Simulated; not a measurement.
Reactions of `B[SiH](N)[SiH2]F`.

Gas-phase electronic energies from the program, PBE0-D4/def2-TZVP geometries. CBS: MP2 limit from def2 TZ/QZ plus the TZ coupled-cluster correction, frozen cores. This one scheme is used for every species. DFT in def2-TZVPP. B3LYP here is the variant with VWN-RPA as its local correlation; programs differ in this. Each species was taken in one conformer, which may not be the lowest.

| reaction | B3LYP-D4 (kJ/mol) | MP2/CBS(def2) (kJ/mol) | ωB97M-V (kJ/mol) | B2PLYP (kJ/mol) | CCSD(T)/CBS(def2) (kJ/mol) |
| --- | --- | --- | --- | --- | --- |
| `B[SiH](N)[SiH2]F` + `B1N[SiH2]1` → `BN1B[SiH2]1` + `N[SiH2][SiH2]F` | -109 | -113 | -108 | -112 | -106 |
| `B[SiH](N)[SiH2]F` + `C=C(S)S` → `C=C(S)S[SiH2]F` + `B[SiH2]N` | -66 | -81 | -73 | -68 | -72 |
| `B[SiH](N)[SiH2]F` + H₂ → `N[SiH2][SiH2]F` + BH₃ | -29 | -32 | -33 | -37 | -31 |
| `B[SiH](N)[SiH2]F` + `C[N]([SiH3])[AlH][F]` → `[BH2][AlH][N](C)[SiH3]` + `N[SiH](F)[SiH2]F` | 55 | 56 | 52 | 55 | 53 |
| `B[SiH](N)[SiH2]F` + `[AlH2][SH]` → `F[SiH2][S][AlH2]` + `B[SiH2]N` | -70 | -89 | -80 | -77 | -78 |
| `B[SiH](N)[SiH2]F` + `C[SiH2]N` → `C[SiH2]N[SiH2]F` + `B[SiH2]N` | -85 | -98 | -93 | -92 | -91 |
| `B[SiH](N)[SiH2]F` → `FBN([SiH3])[SiH3]` | -225 | -237 | -235 | -231 | -226 |
| `B[SiH](N)[SiH2]F` + H₂O → `N[SiH](O)[SiH2]F` + BH₃ | -116 | -122 | -120 | -122 | -114 |
| `B[SiH](N)[SiH2]F` + `O[Si](F)(F)[SiH3]` → `N[SiH](F)[SiH2]F` + `B[Si](O)(F)[SiH3]` | 23 | 24 | 24 | 23 | 24 |
| `B[SiH](N)[SiH2]F` → `B[SiH2][SiH](N)F` | -37 | -38 | -39 | -37 | -38 |

Largest T1 diagnostic: 0.014, for `B1N[SiH2]1`.

Wall times of runs on species here (2 to 14 atoms): PBE0-D4/def2-TZVPP single point (22 runs), 0.05 to 5.5 s each on 2 to 4 threads; CCSD(T)/def2-TZVPP single point (22 runs), 0.1 s to 15 min each on 2 to 4 threads, plus one NVIDIA H100 GPU for one of the runs. They ran on various AMD EPYC, Arm Neoverse and Intel Xeon processors (where recorded). Some hosts and some GPUs were shared, so the times are rough. The program was a development build.
